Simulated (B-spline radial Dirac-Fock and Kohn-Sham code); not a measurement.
Scattering functions of Rf⁸⁹⁺

System: the Rf⁸⁹⁺ ion in the configuration [Ne] 3s2 3p3 (predicted ground configuration).

The computed values come from a radial atomic solver: Dirac-Fock densities. f₀ is the Fourier transform of the spherical electron density, S the Waller-Hartree incoherent function, and s = sin θ/λ. The electron scattering factor follows from the Mott-Bethe formula f_e = 0.023934 Å⁻¹·(Z − f₀)/s².

```csv
s (Å⁻¹),f₀,S,f_e (Å)
0,15.000,0.000,–
0.04,14.999,0.001,1331.346
0.05,14.998,0.002,852.068
0.06,14.997,0.003,591.719
0.08,14.995,0.006,332.850
0.1,14.993,0.009,213.030
0.12,14.989,0.013,147.943
0.15,14.984,0.021,94.690
0.19,14.974,0.033,59.024
0.24,14.958,0.053,36.999
0.3,14.935,0.083,23.685
0.38,14.895,0.133,14.769
0.48,14.834,0.210,9.263
0.6,14.741,0.325,5.934
0.75,14.600,0.501,3.804
0.95,14.367,0.784,2.377
1.19,14.029,1.187,1.521
1.5,13.512,1.781,0.963
1.88,12.786,2.573,0.618
2.36,11.788,3.589,0.396
2.97,10.508,4.786,0.254
3.73,9.061,6.036,0.163
4.69,7.617,7.264,0.105
```

f₀ starts at the number of electrons, 15. The sum of ⟨r²⟩ over the electrons is 0.09907 bohr². For an ion f_e diverges as s goes to zero, because of the net charge.
